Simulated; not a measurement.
Results of a calculation; reference values are marked as such.
Cm36+, configuration [Xe] 4f4 6s2 (not the ground configuration).

Level of theory: scalar-relativistic Kohn-Sham, PBE, spin-polarised, spherical densities, point nucleus; open shells are filled with parallel spins first (spin-orbit coupling, left out, can overturn this in heavy ions) (a radial shooting solver on a logarithmic mesh with Libxc functionals).

Energy parts (Ry):
part                        energy
total                  -60821.4631
kinetic                 73449.7412
electron-nucleus      -149252.4661
Hartree                 15872.0929
exchange-correlation     -890.8310

Orbitals (lengths in bohr, moments of r in powers of bohr):
[
 {"orbital": "1s up", "occ.": "1", "eigenvalue (Ry)": "-9588.164", "<1/r>": "133.4"},
 {"orbital": "1s down", "occ.": "1", "eigenvalue (Ry)": "-9588.164", "<1/r>": "133.4"},
 {"orbital": "2s up", "occ.": "1", "eigenvalue (Ry)": "-1911.689", "<1/r>": "31.42"},
 {"orbital": "2s down", "occ.": "1", "eigenvalue (Ry)": "-1911.670", "<1/r>": "31.42"},
 {"orbital": "2p up", "occ.": "3", "eigenvalue (Ry)": "-1581.193", "<1/r>": "25.50"},
 {"orbital": "2p down", "occ.": "3", "eigenvalue (Ry)": "-1581.174", "<1/r>": "25.50"},
 {"orbital": "3s up", "occ.": "1", "eigenvalue (Ry)": "-571.0990", "<1/r>": "11.56"},
 {"orbital": "3s down", "occ.": "1", "eigenvalue (Ry)": "-570.6006", "<1/r>": "11.57"},
 {"orbital": "3p up", "occ.": "3", "eigenvalue (Ry)": "-480.1491", "<1/r>": "9.919"},
 {"orbital": "3p down", "occ.": "3", "eigenvalue (Ry)": "-479.6106", "<1/r>": "9.927"},
 {"orbital": "3d up", "occ.": "5", "eigenvalue (Ry)": "-407.4172", "<1/r>": "9.147"},
 {"orbital": "3d down", "occ.": "5", "eigenvalue (Ry)": "-407.0000", "<1/r>": "9.155"},
 {"orbital": "4s up", "occ.": "1", "eigenvalue (Ry)": "-220.8319", "<1/r>": "5.279"},
 {"orbital": "4s down", "occ.": "1", "eigenvalue (Ry)": "-220.1393", "<1/r>": "5.270"},
 {"orbital": "4p up", "occ.": "3", "eigenvalue (Ry)": "-189.4873", "<1/r>": "4.642"},
 {"orbital": "4p down", "occ.": "3", "eigenvalue (Ry)": "-188.8585", "<1/r>": "4.634"},
 {"orbital": "4d up", "occ.": "5", "eigenvalue (Ry)": "-161.1589", "<1/r>": "4.263"},
 {"orbital": "4d down", "occ.": "5", "eigenvalue (Ry)": "-160.5347", "<1/r>": "4.253"},
 {"orbital": "4f up", "occ.": "4", "eigenvalue (Ry)": "-134.0868", "<1/r>": "3.984"},
 {"orbital": "4f down", "occ.": "0", "eigenvalue (Ry)": "-133.3317", "<1/r>": "3.977"},
 {"orbital": "5s up", "occ.": "1", "eigenvalue (Ry)": "-108.5721", "<1/r>": "2.760"},
 {"orbital": "5s down", "occ.": "1", "eigenvalue (Ry)": "-108.3596", "<1/r>": "2.753"},
 {"orbital": "5p up", "occ.": "3", "eigenvalue (Ry)": "-96.15461", "<1/r>": "2.478"},
 {"orbital": "5p down", "occ.": "3", "eigenvalue (Ry)": "-95.98564", "<1/r>": "2.472"},
 {"orbital": "5d up", "occ.": "0", "eigenvalue (Ry)": "-84.06064", "<1/r>": "2.278"},
 {"orbital": "5d down", "occ.": "0", "eigenvalue (Ry)": "-83.90637", "<1/r>": "2.272"},
 {"orbital": "6s up", "occ.": "1", "eigenvalue (Ry)": "-64.44181", "<1/r>": "1.671"},
 {"orbital": "6s down", "occ.": "1", "eigenvalue (Ry)": "-64.35500", "<1/r>": "1.669"},
 {"orbital": "6p up", "occ.": "0", "eigenvalue (Ry)": "-58.50605", "<1/r>": "1.529"},
 {"orbital": "6p down", "occ.": "0", "eigenvalue (Ry)": "-58.43152", "<1/r>": "1.527"}
]

The highest occupied level is 6s down at -875.59 eV. The configuration is held as typed, so some empty levels lie below it. Spin moment in Bohr magnetons: 4.

Time and hardware: the run behind this took 0.38 s of wall time on one thread (processor not recorded).
